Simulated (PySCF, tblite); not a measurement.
Isomers of C3H9F2NSi2, one GFN2-xTB conformer each. Single-point energies are computed at PBE0/pcSseg-1 (PySCF, gas phase, no added dispersion term), electronic only.

| SMILES | GFN2-xTB relative energy (kJ/mol) |
| --- | --- |
| FC(F)/C=C/[SiH2]N[SiH3] | 276.9 |
| F[SiH](F)/C=C/CN[SiH3] | 0.0 |

Conformers: `[F:1][CH:2]([F:3])/[CH:4]=[CH:5]/[SiH2:6][NH:7][SiH3:8]` with F1–C2–C4–C5 126°, C4–C5–Si6–N7 -148°, C5–Si6–N7–Si8 -177°; `[F:1][SiH:2]([F:3])/[CH:4]=[CH:5]/[CH2:6][NH:7][SiH3:8]` with F1–Si2–C4–C5 128°, C4–C5–C6–N7 0°, C5–C6–N7–Si8 -86°.

What does PBE0/pcSseg-1 give for the same structures?

```
                 SMILES  PBE0/pcSseg-1 E (Eh)  PBE0/pcSseg-1 (kJ/mol)  GFN2-xTB (kJ/mol)  point group
 F[SiH](F)/C=C/CN[SiH3]            -952.57098                     0.0                0.0           C1
FC(F)/C=C/[SiH2]N[SiH3]            -952.47287                   257.6              276.9           C1
```

Both levels put the same isomer lowest. As drawn, the lower has an Si–F bond, which the higher lacks; the higher has two fluorines on one carbon, which the lower lacks.

Which frontier levels, dipoles and rotational constants go with these structures?

| SMILES | HOMO (eV, PBE0/pcSseg-1) | LUMO (eV) | dipole (D) | A, B, C (MHz) |
| --- | --- | --- | --- | --- |
| F[SiH](F)/C=C/CN[SiH3] | -7.23 | -0.78 | 2.28 | 3001, 525.0, 482.9 |
| FC(F)/C=C/[SiH2]N[SiH3] | -7.56 | -1.08 | 2.37 | 5233, 377.5, 365.0 |

What happens when harmonic zero-point energies from GFN2-xTB frequencies are added?

```json
{"SMILES": "F[SiH](F)/C=C/CN[SiH3]", "ZPE (kJ/mol)": "298.6", "electronic (kJ/mol)": "0.0", "with ZPE (kJ/mol)": "0.0"}
{"SMILES": "FC(F)/C=C/[SiH2]N[SiH3]", "ZPE (kJ/mol)": "286.0", "electronic (kJ/mol)": "257.6", "with ZPE (kJ/mol)": "245.0"}
```

The zero-point energies span 12.6 kJ/mol. The order is unchanged.

Wall time of the runs with 17 atoms in the input: PBE0/pcSseg-1 NMR shielding in PySCF (2 runs), 25 to 94 s each. They ran on one thread of Arm Neoverse V2 or Intel Xeon at 2.5 GHz. The times give a sense of scale. The hosts were shared, so the times are rough.
